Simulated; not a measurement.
Reactions of `F[SiH2][InH2]`.

Computed with an electronic-structure code on PBE0-D4/def2-TZVP structures; ΔE is electronic, products minus reactants. CCSD(T)/CBS is the MP2 limit (def2-TZVPP, def2-QZVPP) plus CCSD(T) − MP2 in def2-TZVPP, frozen cores. This one scheme is used for every species. DFT in def2-TZVPP. Elements past krypton have def2 core potentials. For In, Te outer-core shells are correlated without core-valence functions, which leaves a few kJ/mol of doubt a bond. One conformer a species, not always the lowest.

| reaction | PBE-D4 (kJ/mol) | ωB97X-V (kJ/mol) | PBE0-D4 (kJ/mol) |
| --- | --- | --- | --- |
| `F[SiH2][InH2]` + `NCB[TeH]` → `NC[SiH2]F` + `[InH2][BH][TeH]` | 20 | 17 | 19 |
| `F[SiH2][InH2]` + `[SiH3]N[SiH3]` → `[SiH3][InH2]` + `F[SiH2]N[SiH3]` | -41 | -40 | -42 |
| `F[SiH2][InH2]` + `NCO[SiH2]Cl` → `NC[O][InH2]` + `F[SiH2][SiH2]Cl` | 80 | 92 | 92 |
| `F[SiH2][InH2]` + `N=C=O` → `O=C=[N][InH2]` + `F[SiH3]` | -43 | -64 | -50 |
| `F[SiH2][InH2]` + `O[SiH3]` → `[SiH3][O][InH2]` + `F[SiH3]` | -30 | -46 | -31 |
| `F[SiH2][InH2]` + `C=C[SiH2]O` → `C=C[SiH2][SiH2]F` + `[OH][InH2]` | 60 | 72 | 71 |
| `F[SiH2][InH2]` + `C=N` → `C=N[SiH2]F` + `[InH3]` | -24 | -38 | -29 |
| `F[SiH2][InH2]` + `C#CO[SiH3]` → `C#C[SiH2]F` + `[SiH3][O][InH2]` | -148 | -168 | -151 |
| `F[SiH2][InH2]` + `C=NCS` → `C=[N][InH2]` + `F[SiH2]CS` | -19 | -30 | -21 |
| `F[SiH2][InH2]` + `O[SiH3]` → `F[SiH2]O[SiH3]` + `[InH3]` | -90 | -114 | -100 |

(1) Give the CCSD(T)/CBS values in the same order. (Estimate.)

Largest T1 diagnostic: 0.018, for `N=C=O`.

Results:

(1) The program gave: 9, -42, 88, -70, -52, 69, -33, -191, -37, -113 kJ/mol.

Wall times of runs on species here (4 to 12 atoms): PBE-D4/def2-TZVPP single point (27 runs), 0.65 to 5.5 s each on 2 to 4 threads; PBE0-D4/def2-TZVP vibrational analysis (24 runs), 7.5 s to 4.4 min each on 2 to 4 threads, plus one NVIDIA H100 GPU for one of the runs. They ran on various AMD EPYC, Arm Neoverse and Intel Xeon processors (where recorded). Some hosts and some GPUs were shared, and the program was a development build.
